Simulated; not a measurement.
Cost and result up the ladder for NiBr2(IH)2 (C6H8Br2N4Ni) (21 atoms). Charge 0, multiplicity 3. Geometry: PBE-D4/def2-SVP.

```xyz
21

Br   -0.424    2.672   -1.680
Br    1.780    1.284    2.308
C     1.436    0.154   -0.740
C     2.808   -1.576   -1.280
C     2.172   -1.173   -2.432
C    -1.119    0.772    0.888
C    -3.298    0.146    1.052
C    -2.661   -0.252    2.206
N     2.337   -0.749   -0.274
N     1.346   -0.124   -2.067
N    -2.332    0.765    0.277
N    -1.341    0.140    2.069
Ni    0.523    1.526    0.242
H     2.618   -0.709    0.715
H     3.545   -2.367   -1.112
H     2.251   -1.547   -3.457
H     0.751    0.468   -2.662
H    -2.437    1.238   -0.631
H    -4.342    0.041    0.742
H    -3.046   -0.770    3.090
H    -0.569    0.061    2.746
```

The program on 2 threads of AMD EPYC 7R13 on a shared host and a share (18 GiB) of an NVIDIA H100 80GB HBM3. Times are rough, and most runs start from the orbitals of an earlier one. PBE0-D4/def2-TZVP serves as the yardstick here, not as an exact answer. Differences are given only for rows in sets of like size (and for xTB, whose basis is part of the method), since another set adds its own error. Binding counts from free atoms at the same level (Br doublet, C triplet, N quartet, Ni triplet, H doublet; other spins of the atoms weren't run), without zero-point energy or a counterpoise term.

Correlated methods freeze 33 core orbitals; core or outer-core shells of Br, Ni are correlated, in sets that lack core-valence functions. Single mean-field runs in def2-TZVP are fitted with def2-universal-jkfit. No other spin state of charge 0 was run.

Run but left out: HF/STO-3G (⟨S²⟩ 3.09, where a pure state has 2.00).

Correlated methods converge slowly with the basis.

```tsv
level	functions	wall time	binding energy per atom (eV)	difference from PBE0-D4/def2-TZVP (eV)
PBE-D4/def2-SVP	275	3.2 s	4.68	–
revPBE-D4/def2-TZVP	499	3.7 s	4.42	0.01
PBE0-D4/def2-SVP	275	4.3 s	4.51	–
r2SCAN-D4/def2-TZVP	499	5.5 s	4.39	-0.02
PBE-D4/def2-TZVP (with forces)	499	6 s	4.56	0.15
MP2/def2-TZVP	499	6 s	4.30	-0.11
PBE0-D4/def2-TZVP	499	6 s	4.41	0.00
```
